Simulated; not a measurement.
Input (HF/def2-TZVP):

Input:
```yaml
crystal:
  periodic: [false, false, false]
  atoms:
    - {symbol: In, position_ang: [-0.00000000, -0.00000000, -0.61884241]}
    - {symbol: Cl, position_ang: [0.00000000, 0.00000000, 1.78372224]}
basis:
  gaussian:
    orbitals: def2-TZVP
hamiltonian:
  xc: {name: HF}
magnetization: {spin_polarized: true, initial_magnetization: 2}
relax: {f_tol: 0.003, max_steps: 100}
```

End of the output:

```
mean field -17652.50435599 eV, -648.7175697854 hartree, gradient 1.1e-5 eV, S^2 2.008339; 0 other end points of the search recorded, 0 dependent functions left out
the calculation of the forces begins
reference -17652.50435599 eV, -648.7175697854 hartree; 20, 18 occupied and 67, 69 virtual orbitals, 767 factors
relax step   3: F+E_penalty+E_count = -17652.50435599 eV  Δ(F+E_penalty+E_count) = -9.205e-4 eV  max|allowed force component| = 3.512e-4 eV/Å  Δτ_max = 0.0060 Å  (40 SCF iters, accepted)
integrals: 0.03 GiB planned
767 factors; integrals over basis functions are off by at most 3.7e-4 eV
mean field: 0.31 GiB planned
mean field evaluation 64: about -17652.4900 eV, gradient 5.4e-1 eV
mean field -17652.50435599 eV, -648.7175697854 hartree, gradient 1.1e-5 eV, S^2 2.008339; 1 other end points of the search recorded, 0 dependent functions left out
the calculation of the forces begins
reference -17652.50435599 eV, -648.7175697854 hartree; 20, 18 occupied and 67, 69 virtual orbitals, 767 factors
Total energy: -17652.50435599 eV, -648.7175697854 hartree
Atom 0 at     0.000000     0.000000    -0.593654 Å, force    -0.000000    -0.000000    -0.000351 eV/Å
Atom 1 at    -0.000000    -0.000000     1.758534 Å, force     0.000000     0.000000     0.000351 eV/Å
Dipole moment:     0.000000     0.000000    -0.621881 e Å
```

This is an excited triplet: at this geometry the singlet lies 3.24 eV lower at CCSD(T)/CBS(def2-TZVPPD,def2-QZVPPD).
